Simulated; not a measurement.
The numbers below are computed, except where a source is named.
Valence configurations of Sg2+ (all share [Rn]). Code: a radial shooting solver on a logarithmic mesh with Libxc functionals. Model: Dirac Kohn-Sham, PBE, spin-unpolarised, spherical densities, finite nucleus; open shells fill j = l - 1/2 first; Fermi nuclear charge, rms radius 5.97 fm (estimated from 0.836 A^(1/3) + 0.57 fm). Energies are relative to 5f14 6d3 7s1; eigenvalues in eV.

valence               E (eV)  e(5f5/2)  e(5f7/2)  e(6d3/2)  e(7p1/2)  e(7s1/2)
5f14 6d2 7s2          -0.468   -50.844   -47.138   -22.164         -   -22.385
5f14 6d2.5 7s1.5      -0.295   -49.721   -46.017   -21.450         -   -21.919
5f14 6d3 7s1           0.000   -48.623   -44.923   -20.749         -   -21.459
5f14 6d3.5 7s0.5       0.414   -47.554   -43.856   -20.063         -   -21.007
5f14 6d2.5 7s1 7p0.5   2.805   -50.263   -46.558   -21.870   -16.012   -22.233
5f14 6d3 7s0.5 7p0.5   3.047   -49.165   -45.464   -21.171   -15.661   -21.776
5f14 6d3 7p1           6.115   -49.701   -45.999   -21.587   -15.931         -
5f13 6d4 7s1          26.200   -54.242   -50.419   -22.177         -   -22.101
5f13 6d3.5 7s1 7p0.5  29.521   -55.918   -52.092   -23.334   -16.429   -22.881
5f13 6d3 7s1 7p1      33.107   -57.610   -53.780   -24.489   -17.049   -23.652

NIST lists [Rn] 5f14 6d3 7s1 as the ground configuration; this level of theory puts 5f14 6d2 7s2 lower, by 0.468 eV. The energies are those of spherical spin-averaged densities, not of single terms.

Time and hardware: 10 timed runs behind this took 0.19 to 0.21 s of wall time each (median 0.2 s), on one thread (processor not recorded).
